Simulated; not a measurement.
Values are calculated unless marked as measured or tabulated.
Species: Cm. Configuration: [Hg] 5f7 6p5.75 6d1 7s2 7p0.25 (fractional occupations, a model configuration).

Level of theory: Dirac Kohn-Sham, LDA (Slater exchange, Perdew-Wang correlation), spin-unpolarised, spherical densities, finite nucleus; open shells are shared between the two j in proportion to 2j + 1; Fermi nuclear charge, rms radius 5.8153 fm (a radial shooting solver on a logarithmic mesh with Libxc functionals).

Energy parts (eV):
part                       energy
total                  -852362.41
kinetic                1067395.70
electron-nucleus      -2221793.20
Hartree                 315709.72
exchange-correlation    -13674.64

Orbitals (lengths in bohr, moments of r in powers of bohr; r(max) is where P^2 peaks; r(90%) holds 90 % of the orbital's charge):
orbital       occ.  eigenvalue (eV)  r(90%)      <r>   <1/r>    r(max)
1s1/2            2        -128270.6  0.0238  0.01282   132.3  0.007518
2s1/2            2        -24358.24  0.0840  0.05293   33.78   0.04549
2p1/2            2        -23560.16  0.0725  0.04256   33.81   0.03202
2p3/2            4        -18826.05  0.0868  0.05334   23.94   0.04149
3s1/2            2        -6236.218   0.204   0.1381   12.23    0.1287
3p1/2            2        -5864.291   0.196   0.1293   12.16    0.1187
3p3/2            4        -4761.490   0.223   0.1486   9.543    0.1374
3d3/2            4        -4167.055   0.199   0.1278   9.450    0.1052
3d5/2            6        -3948.643   0.206   0.1334   8.945    0.1101
4s1/2            2        -1630.789   0.428   0.2989   5.254    0.2857
4p1/2            2        -1459.545   0.430   0.2962   5.151    0.2810
4p3/2            4        -1165.595   0.482   0.3340   4.248    0.3169
4d3/2            4        -891.8079   0.487   0.3288   4.074    0.3039
4d5/2            6        -838.5226   0.502   0.3399   3.896    0.3140
4f5/2            6        -477.6513   0.502   0.3251   3.647    0.2640
4f7/2            8        -463.2601   0.509   0.3304   3.580    0.2683
5s1/2            2        -372.9804   0.866   0.6138   2.368    0.5862
5p1/2            2        -303.8711   0.903   0.6346   2.259    0.6000
5p3/2            4        -230.1625    1.02   0.7147   1.917    0.6730
5d3/2            4        -128.3532    1.15   0.7893   1.698    0.7189
5d5/2            6        -117.3446    1.19   0.8171   1.628    0.7424
5f5/2            3          -8.8168    1.93    1.207   1.110    0.9105
5f7/2            4          -7.4067    2.01    1.246   1.077    0.9288
6s1/2            2         -57.0267    1.91    1.346  0.9982     1.233
6p1/2      1.91667         -36.4446    2.16    1.497  0.8873     1.337
6p3/2      3.83333         -24.3932    2.54    1.751  0.7391     1.540
6d3/2          0.4          -3.2535    4.58    2.886  0.4520     2.141
6d5/2          0.6          -2.6109    4.99    3.119  0.4183     2.276
7s1/2            2          -5.1542    5.47    3.724  0.3379     3.175
7p1/2    0.0833333          -2.0432    7.42    4.935  0.2533     4.047
7p3/2     0.166667          -1.2842    8.98    5.958  0.2085     4.878

The highest occupied level is 7p3/2 at -1.284 eV. The density falls to 0.001 e/bohr^3 at r = 5.26 bohr. The electron density at the nucleus is 8.633e+06 e/bohr^3. Summed over all electrons, <r^2> = 102.6 bohr^2, which gives a Langevin (diamagnetic) susceptibility term of -81.3 x 10^-6 cm^3/mol.

The run behind this took 0.25 s on one thread (processor not recorded).
